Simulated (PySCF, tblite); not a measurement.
Isomers of C4H10OSi. Computed values, GFN2-xTB/tblite, gas phase, harmonic and unscaled. Against measured fundamentals such values can be off by several per cent, at times by over 20. Modes of hydrogen on silicon can be 10 to 20 % off. One conformer each.

Electronic energies: PBE0/pcSseg-1 single points on the GFN2-xTB geometries (PySCF, gas phase).

```json
{"SMILES": "C[C@@H]1CCO[SiH2]1", "electronic energy, lowest = 0 (kcal/mol)": "17.7"}
{"SMILES": "C=CC[SiH2]OC", "electronic energy, lowest = 0 (kcal/mol)": "36.5"}
{"SMILES": "C=CCCO[SiH3]", "electronic energy, lowest = 0 (kcal/mol)": "44.2"}
{"SMILES": "CO[C@H]1CC[SiH2]1", "electronic energy, lowest = 0 (kcal/mol)": "64.7"}
{"SMILES": "CO[SiH]1CCC1", "electronic energy, lowest = 0 (kcal/mol)": "29.2"}
{"SMILES": "C[Si@@H]1CCCO1", "electronic energy, lowest = 0 (kcal/mol)": "5.2"}
{"SMILES": "CO[C@@H]1C[Si@H]1C", "electronic energy, lowest = 0 (kcal/mol)": "68.2"}
{"SMILES": "O[SiH]1CCCC1", "electronic energy, lowest = 0 (kcal/mol)": "0.0"}
{"SMILES": "CCC(=O)C[SiH3]", "electronic energy, lowest = 0 (kcal/mol)": "35.7"}
```

Q: How do GFN2-xTB zero-point energies change the relative energies?

A: 
```json
{"SMILES": "O[SiH]1CCCC1", "ZPE (kcal/mol)": "83.5", "of it from modes above 1550 cm⁻¹": "42.6", "electronic (kcal/mol)": "0.0", "with ZPE, lowest = 0 (kcal/mol)": "0.0", "lowest mode (cm⁻¹)": "87", "rings": "1"}
{"SMILES": "C[Si@@H]1CCCO1", "ZPE (kcal/mol)": "83.3", "of it from modes above 1550 cm⁻¹": "41.8", "electronic (kcal/mol)": "5.2", "with ZPE, lowest = 0 (kcal/mol)": "5.0", "lowest mode (cm⁻¹)": "88", "rings": "1"}
{"SMILES": "C[C@@H]1CCO[SiH2]1", "ZPE (kcal/mol)": "82.5", "of it from modes above 1550 cm⁻¹": "40.6", "electronic (kcal/mol)": "17.7", "with ZPE, lowest = 0 (kcal/mol)": "16.8", "lowest mode (cm⁻¹)": "102", "rings": "1"}
{"SMILES": "CO[SiH]1CCC1", "ZPE (kcal/mol)": "82.6", "of it from modes above 1550 cm⁻¹": "41.7", "electronic (kcal/mol)": "29.2", "with ZPE, lowest = 0 (kcal/mol)": "28.4", "lowest mode (cm⁻¹)": "71", "rings": "1"}
{"SMILES": "CCC(=O)C[SiH3]", "ZPE (kcal/mol)": "78.5", "of it from modes above 1550 cm⁻¹": "42.4", "electronic (kcal/mol)": "35.7", "with ZPE, lowest = 0 (kcal/mol)": "30.7", "lowest mode (cm⁻¹)": "38", "rings": "0"}
{"SMILES": "C=CC[SiH2]OC", "ZPE (kcal/mol)": "79.5", "of it from modes above 1550 cm⁻¹": "43.3", "electronic (kcal/mol)": "36.5", "with ZPE, lowest = 0 (kcal/mol)": "32.5", "lowest mode (cm⁻¹)": "39", "rings": "0"}
{"SMILES": "C=CCCO[SiH3]", "ZPE (kcal/mol)": "78.6", "of it from modes above 1550 cm⁻¹": "42.3", "electronic (kcal/mol)": "44.2", "with ZPE, lowest = 0 (kcal/mol)": "39.3", "lowest mode (cm⁻¹)": "25", "rings": "0"}
{"SMILES": "CO[C@H]1CC[SiH2]1", "ZPE (kcal/mol)": "80.6", "of it from modes above 1550 cm⁻¹": "40.3", "electronic (kcal/mol)": "64.7", "with ZPE, lowest = 0 (kcal/mol)": "61.8", "lowest mode (cm⁻¹)": "74", "rings": "1"}
{"SMILES": "CO[C@@H]1C[Si@H]1C", "ZPE (kcal/mol)": "80.8", "of it from modes above 1550 cm⁻¹": "41.9", "electronic (kcal/mol)": "68.2", "with ZPE, lowest = 0 (kcal/mol)": "65.5", "lowest mode (cm⁻¹)": "94", "rings": "1"}
```

The zero-point energies span 5.0 kcal/mol, from `CCC(=O)C[SiH3]` to `O[SiH]1CCCC1`. The order is unchanged.

Q: And how do the electronic energies of GFN2-xTB itself compare?

A: `O[SiH]1CCCC1` 3.7; `C[Si@@H]1CCCO1` 6.3; `C[C@@H]1CCO[SiH2]1` 0.0; `CO[SiH]1CCC1` 24.3; `CCC(=O)C[SiH3]` 36.1; `C=CC[SiH2]OC` 27.0; `C=CCCO[SiH3]` 19.1; `CO[C@H]1CC[SiH2]1` 55.9; `CO[C@@H]1C[Si@H]1C` 78.7 kcal/mol, lowest = 0. Against the energies above, taken from the same isomer `O[SiH]1CCCC1`, the largest difference is 28.8 kcal/mol.

Q: What do entropy and thermal enthalpy add at 298.15 K and 1 bar (rigid rotor, harmonic oscillator, one conformer each)?

A: 
```tsv
SMILES	point group	symmetry number	S (cal/(mol K))	H − H(0) (kcal/mol)	ZPE + H − H(0) − TS (kcal/mol)
O[SiH]1CCCC1	C1	1	82.9	5.21	64.0
C[Si@@H]1CCCO1	C1	1	84.6	5.33	63.4
C[C@@H]1CCO[SiH2]1	C1	1	81.9	5.08	63.2
CO[SiH]1CCC1	C1	1	88.3	5.69	62.0
CCC(=O)C[SiH3]	C1	1	92.6	6.14	57.1
C=CC[SiH2]OC	C1	1	94.4	6.32	57.7
CO[C@H]1CC[SiH2]1	C1	1	85.5	5.47	60.6
CO[C@@H]1C[Si@H]1C	C1	1	90.0	6.04	60.0
```

Not tabulated: `C=CCCO[SiH3]` (lowest mode only 25 cm⁻¹).

Wall times with 16 atoms in the input: PBE0/pcSseg-1 NMR shielding in PySCF (9 runs), 9 to 63 s each. They ran on one thread of various AMD EPYC, Arm Neoverse and Intel Xeon processors. The hosts were shared with other jobs.
